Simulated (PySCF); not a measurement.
## Electric field gradients and quadrupole coupling constants

Species: C₃H₈OSi₂.
Structure used (GFN2-xTB), in Å, numbered top down from 1:
```xyz
14
C3H8OSi2 angstrom
Si     1.885   -0.094    0.863
C      0.342   -0.176   -0.254
C     -0.344    1.156   -0.277
C     -1.584    1.162    0.182
O     -2.121   -0.028    0.596
Si    -1.087   -1.290    0.360
H      2.820    0.898    0.323
H      2.525   -1.411    0.870
H      1.504    0.296    2.220
H      0.675   -0.440   -1.260
H      0.159    2.042   -0.625
H     -2.250    2.004    0.277
H     -1.638   -2.177   -0.663
H     -0.885   -1.942    1.648
```

Field gradients from the PBE0/pcSseg-1 density (PySCF, non-relativistic), principal values in atomic units, ordered |Vxx| ≤ |Vyy| ≤ |Vzz|:

| atom | Vxx | Vyy | Vzz |
| --- | --- | --- | --- |
| O5 | -0.6041 | -0.9728 | 1.5769 |

Find the asymmetry η = (Vxx − Vyy)/Vzz and the couplings χ = eQV/h (234.96 MHz × Q in barn × V in au), with Q(17O) = −0.0256 b.

```tsv
atom	environment	nucleus	η	χzz (MHz)	χxx (MHz)	χyy (MHz)
O5	silyl ether oxygen	17O	0.23	-9.48	3.63	5.85
```

The tensor is traceless: Vxx + Vyy + Vzz = 0.

What is Vzz at O5 in SI units (1 au = 9.71736 × 10²¹ V/m²)?

1.5769 au = 15.323 × 10²¹ V/m².

And the gradient at the other heavy atoms, for which no coupling is worked out here?

| atom | environment | Vzz (au) | η |
| --- | --- | --- | --- |
| Si1 | SiH3 silicon | 0.151 | 0.15 |
| C2 | sp3 carbon bound to silicon | 0.085 | 0.85 |
| C3 | alkene CH carbon | -0.163 | 0.47 |
| C4 | vinylic carbon bearing oxygen | -0.397 | 0.32 |
| Si6 | oxygen-bound silicon | 0.609 | 0.17 |

What couplings would deuterons (Q(2H) = 0.00286 b) have in place of the hydrogens, at this geometry?

| atom | bonded to | bond length (Å) | Vzz (au) | η | χzz (kHz) |
| --- | --- | --- | --- | --- | --- |
| H7 | Si1 | 1.467 | 0.1604 | 0.01 | 108 |
| H8 | Si1 | 1.465 | 0.1624 | 0.01 | 109 |
| H9 | Si1 | 1.463 | 0.1629 | 0.02 | 109 |
| H10 | C2 | 1.093 | 0.3150 | 0.03 | 212 |
| H11 | C3 | 1.076 | 0.3411 | 0.08 | 229 |
| H12 | C4 | 1.077 | 0.3301 | 0.08 | 222 |
| H13 | Si6 | 1.462 | 0.1596 | 0.02 | 107 |
| H14 | Si6 | 1.458 | 0.1623 | 0.01 | 109 |

Geometry: GFN2-xTB; no solvent, vibrations or thermal averaging. GFN2-xTB bond lengths can be off by several hundredths of an ångström, more for odd bonds, and the gradients follow them. With a basis this small, the couplings can be 20 % off.

Timing: the PBE0/pcSseg-1 NMR shielding run behind this (14 atoms in its input) took 34 s of wall time on one thread of Arm Neoverse N1, with a peak memory of 0.72 GiB. The host was shared with other jobs, which can slow a run.
